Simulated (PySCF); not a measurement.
Magnetisability: `Cc1pcpcc1C#N`, C6H5NP2

Molfile (atoms numbered from 1):
```
C6H5NP2
     RDKit          3D

 14 14  0  0  0  0  0  0  0  0999 V2000
   -1.5879   -1.2484    0.1730 C   0  0  0  0  0  0  0  0  0  0  0  0
   -0.2365   -0.5937    0.1448 C   0  0  0  0  0  0  0  0  0  0  0  0
    1.1082   -1.6045    0.6142 P   0  0  0  0  0  0  0  0  0  0  0  0
    2.4761   -0.5586    0.4794 C   0  0  0  0  0  0  0  0  0  0  0  0
    2.6321    1.0976    0.0049 P   0  0  0  0  0  0  0  0  0  0  0  0
    0.9930    1.5362   -0.3371 C   0  0  0  0  0  0  0  0  0  0  0  0
   -0.1481    0.7442   -0.2437 C   0  0  0  0  0  0  0  0  0  0  0  0
   -1.3609    1.3972   -0.5931 C   0  0  0  0  0  0  0  0  0  0  0  0
   -2.3275    1.9424   -0.8806 N   0  0  0  0  0  0  0  0  0  0  0  0
   -1.4972   -2.2966    0.4545 H   0  0  0  0  0  0  0  0  0  0  0  0
   -2.2435   -0.7510    0.8890 H   0  0  0  0  0  0  0  0  0  0  0  0
   -2.0693   -1.1877   -0.8035 H   0  0  0  0  0  0  0  0  0  0  0  0
    3.4165   -1.0370    0.7417 H   0  0  0  0  0  0  0  0  0  0  0  0
    0.8444    2.5595   -0.6656 H   0  0  0  0  0  0  0  0  0  0  0  0
  1  2  1  0
  2  3  2  0
  3  4  1  0
  4  5  2  0
  5  6  1  0
  6  7  2  0
  7  8  1  0
  8  9  3  0
  7  2  1  0
  1 10  1  0
  1 11  1  0
  1 12  1  0
  4 13  1  0
  6 14  1  0
M  END
```

The calculation used GIAO B3LYP/pcSseg-1 magnetisability, rotational g tensor and spin-rotation constants, non-relativistic, gas phase (PySCF 2.14.0). Geometry: GFN2-xTB.

Question: What are the magnetisability and the molar susceptibility?

Answer: Isotropic -1482 × 10⁻³⁰ J/T², or -89.2 × 10⁻⁶ cm³/mol; principal values -2298, -1120, -1027 × 10⁻³⁰ J/T², anisotropy 1227 × 10⁻³⁰ J/T² (root of half the summed squared differences of the principal values). The susceptibility is in cgs units.

Question: Split it along the inertial axes a, b, c into diamagnetic and paramagnetic parts about the centre of mass, with the quadrupole moment.

Answer: 
```csv
axis,χ (10⁻⁶ cm³/mol),diamagnetic (10⁻⁶ cm³/mol),paramagnetic (10⁻⁶ cm³/mol),summed x² of all electrons (Å²),quadrupole Θ (D Å)
a,-66.5,-751.1,684.5,259.0,-10.72
b,-62.7,-1165.2,1102.5,161.3,+6.31
c,-138.4,-1783.2,1644.7,15.7,+4.42
```
Anisotropies 2χaa − χbb − χcc = +68.1 and 2χbb − χaa − χcc = +79.5 × 10⁻⁶ cm³/mol. Θ is traceless in Buckingham's convention.

Question: And the rotational g tensor?

Answer: 
```tsv
axis	rotational constant (GHz)	g	nuclear part	electronic part
a	1.8070	-0.0445	0.5366	-0.5811
b	1.0778	-0.0335	0.5247	-0.5582
c	0.6779	+0.0034	0.5272	-0.5238
```
Asymmetric top; isotopes 12C, 1H, 14N, 31P; no vibrational averaging.

The PySCF run behind this (14 atoms in its input) took 72 s on one thread of Arm Neoverse N1, with a peak memory of 0.95 GiB. The host was shared with other jobs.
